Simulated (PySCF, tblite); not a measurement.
Isomers of C7H7FN (doublet state), one GFN2-xTB conformer each. Single-point energies are computed at B3LYP/pcH-1 (PySCF, gas phase, no added dispersion term), electronic only. GFN2-xTB treats the open shell by occupation alone, and not every SCF solution was tested for stability.

```csv
SMILES,GFN2-xTB relative energy (kcal/mol)
[H]/N=C\C1=C[CH][C@H](F)C=C1,23.6
C[C@@H]1C[CH]C(C#N)=C1F,23.2
[CH2]c1ccc(N)cc1F,0.0
```

Conformers: `[H]/[N:1]=[CH:2]\[C:3]1=[CH:4][CH:5][C@H:6]([F:7])[CH:8]=[CH:9]1` (doublet state) with N1–C2–C3–C4 -4°; `[CH2:1][c:2]1[cH:3][cH:4][c:5]([NH2:6])[cH:7][c:8]1[F:9]` (doublet state) with H–C1–C2–C3 180° and 0°, C4–C5–N6–H -19° and -165°.

Question: What does B3LYP/pcH-1 give for the same structures?

Answer: 
```
                      SMILES  B3LYP/pcH-1 E (Eh)  B3LYP/pcH-1 (kcal/mol)  GFN2-xTB (kcal/mol)  point group
           [CH2]c1ccc(N)cc1F          -425.53969                     0.0                  0.0      near Cs
     C[C@@H]1C[CH]C(C#N)=C1F          -425.50422                    22.3                 23.2           C1
[H]/N=C\C1=C[CH][C@H](F)C=C1          -425.50416                    22.3                 23.6           C1
```

Both levels put the same isomer lowest; measured from each level's own lowest isomer, the values differ by up to 1.3 kcal/mol ([H]/N=C\C1=C[CH][C@H](F)C=C1: 23.6 against 22.3). Neighbours under 5.0 kcal/mol apart (C[C@@H]1C[CH]C(C#N)=C1F and [H]/N=C\C1=C[CH][C@H](F)C=C1) can change places with a better method, another conformer or zero-point energy.

Question: What happens when harmonic zero-point energies from GFN2-xTB frequencies are added?

Answer: 
```json
{"SMILES": "[CH2]c1ccc(N)cc1F", "ZPE (kcal/mol)": "75.0", "electronic (kcal/mol)": "0.0", "with ZPE (kcal/mol)": "0.0"}
{"SMILES": "C[C@@H]1C[CH]C(C#N)=C1F", "ZPE (kcal/mol)": "75.2", "electronic (kcal/mol)": "22.3", "with ZPE (kcal/mol)": "22.4"}
{"SMILES": "[H]/N=C\\C1=C[CH][C@H](F)C=C1", "ZPE (kcal/mol)": "74.7", "electronic (kcal/mol)": "22.3", "with ZPE (kcal/mol)": "22.0"}
```

The zero-point energies span 0.5 kcal/mol. The lowest isomer stays, but the order above it changes.

Wall time of the runs with 16 atoms in the input: PySCF (3 runs), 94 s to 1.7 min each. They ran on one thread of Arm Neoverse V1 or Arm Neoverse V2. The times give a sense of scale. The hosts were shared with other jobs, which can slow a run.
